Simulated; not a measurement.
Ligand exchange: C3H7Cl + GeH2(CH3)I → C2H4ClI + GeH2(CH3)2

Species: C3H7Cl (2-chloropropane) `CC(C)Cl`, singlet; GeH2(CH3)I, singlet; C2H4ClI `CC(Cl)I`, singlet; GeH2(CH3)2, singlet. The partners trade CH3 for I: C–CH3 and Ge–I bonds give way to C–I and Ge–CH3.

Shapes, held fixed at every level: PBE0-D4/def2-TZVP. Programs: an electronic-structure code. The zero-point and thermal change to 298 K, harmonic and unscaled (PBE0-D4/def2-TZVP), is -6.0 kJ/mol.

Q: Estimate ΔH(298 K) of this reaction.

A: The highest level, CCSD(T)/def2-TZVPP, gives ΔH(298 K) = +115.1 kJ/mol; the levels span +115.1 to +129.4. The column of differences is taken from that level and isn't an error. No measured value is set beside it here. For atoms past krypton def2 sets carry core potentials with scalar relativity. Relativity is left out for Ge unless named. Correlated rows may include outer-core shells of Ge, I, which these sets cover unevenly. Core time is wall time times threads, on shared x86 and Arm servers, and rough.

```tsv
level	kind	ΔH(298 K) (kJ/mol)	less CCSD(T)/def2-TZVPP	core time (sum over the molecules)
SPW92/def2-TZVPP	LDA	+118.0	+2.9	16 s
r2SCAN-D4/def2-TZVPP	meta-GGA	+122.1	+7.0	57 s
PBE0-D4/def2-TZVPP	global hybrid	+124.5	+9.4	37 s
r2SCAN0-D4/def2-TZVPP	global hybrid	+129.4	+14.3	61 s
wB97M-V/def2-TZVPP	range-separated hybrid	+123.4	+8.3	2.2 min
wB97X-V/def2-TZVPP	range-separated hybrid	+124.6	+9.5	91 s
B2PLYP/def2-TZVPP	double hybrid	+120.1	+5.0	65 s
CCSD(T)/def2-TZVPP	coupled cluster or CI	+115.1	0.0	25 min
```

Timing: 36 timed runs behind this (inputs of 8 to 11 atoms) took 0.85 s to 6.8 min of wall time each (median 7 s), on 2 to 4 threads of Arm Neoverse V1 or Intel Xeon 6975P-C (where recorded), plus one NVIDIA H100 GPU for one of the runs. Some hosts and some GPUs were shared with other jobs. The program was a development build.
